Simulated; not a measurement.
Geometry optimisation, RKS PBE-D4/def2-SVP.

Input:

```yaml
crystal:
  periodic: [false, false, false]
  atoms:
    - { symbol: Si, position_ang: [-0.473067, 0.081077, -1.039566] }
    - { symbol: O, position_ang: [0.62613, 1.218967, 1.58674] }
    - { symbol: C, position_ang: [1.180831, 0.326962, -1.504583] }
    - { symbol: H, position_ang: [1.107261, 1.070212, 0.746332] }
    - { symbol: H, position_ang: [-1.513893, 1.023276, -1.575336] }
    - { symbol: Si, position_ang: [-1.060463, -1.392688, 0.670985] }
    - { symbol: H, position_ang: [0.247571, 2.110375, 1.446119] }
    - { symbol: H, position_ang: [1.470425, 1.063824, -2.274268] }
    - { symbol: H, position_ang: [1.992655, -0.331723, -1.144263] }
    - { symbol: H, position_ang: [-2.007289, -0.716055, 1.621861] }
    - { symbol: H, position_ang: [0.191184, -1.849666, 1.360076] }
    - { symbol: H, position_ang: [-1.761445, -2.604562, 0.105902] }
basis:
  gaussian: { orbitals: def2-SVP }
hamiltonian:
  xc: pbe
  dispersion: d4
relax:
  f_tol: 0.03
  max_steps: 50
```

Launched with:

```bash
$ dft run input.yaml --threads 2 --pin off --max-ram 3072MiB --backend cpu --events-out ev --progress --plain --runs-dir out
```

**Question.** Where does it end, and by what steps?

**Answer.** It converged. After 11 steps the energy has fallen by 0.054 eV; H5 moved furthest, 0.56 Å.

```json
{"step": "0", "energy less start (eV)": "0.0000", "largest force component (eV/Å)": "0.221", "accepted": "yes"}
{"step": "1", "energy less start (eV)": "0.0201", "largest force component (eV/Å)": "1.268", "accepted": "no"}
{"step": "2", "energy less start (eV)": "-0.0131", "largest force component (eV/Å)": "0.304", "accepted": "yes"}
{"step": "3", "energy less start (eV)": "-0.0170", "largest force component (eV/Å)": "0.225", "accepted": "yes"}
{"step": "4", "energy less start (eV)": "-0.0256", "largest force component (eV/Å)": "0.305", "accepted": "yes"}
{"step": "5", "energy less start (eV)": "-0.0338", "largest force component (eV/Å)": "0.456", "accepted": "yes"}
{"step": "6", "energy less start (eV)": "-0.0415", "largest force component (eV/Å)": "0.239", "accepted": "yes"}
{"step": "7", "energy less start (eV)": "-0.0450", "largest force component (eV/Å)": "0.281", "accepted": "yes"}
{"step": "8", "energy less start (eV)": "-0.0500", "largest force component (eV/Å)": "0.120", "accepted": "yes"}
{"step": "9", "energy less start (eV)": "-0.0312", "largest force component (eV/Å)": "0.298", "accepted": "no"}
{"step": "10", "energy less start (eV)": "-0.0529", "largest force component (eV/Å)": "0.057", "accepted": "yes"}
{"step": "11", "energy less start (eV)": "-0.0537", "largest force component (eV/Å)": "0.023", "accepted": "yes"}
```

```xyz
12
Properties=species:S:1:pos:R:3
Si -0.330 0.193 -0.817
O 0.307 1.365 1.445
C 1.209 0.184 -1.611
H 1.151 1.272 0.949
H -1.299 1.297 -1.139
Si -1.025 -1.461 0.672
H 0.053 2.291 1.261
H 1.501 0.962 -2.335
H 1.941 -0.625 -1.456
H -2.014 -0.883 1.646
H 0.180 -1.969 1.416
H -1.674 -2.625 -0.030
```

Whether the end is a true minimum wasn't checked by a vibrational analysis.

Time of the run: 25 s on 2 threads of Arm Neoverse V1, on a shared host, peak memory 0.14 GiB.
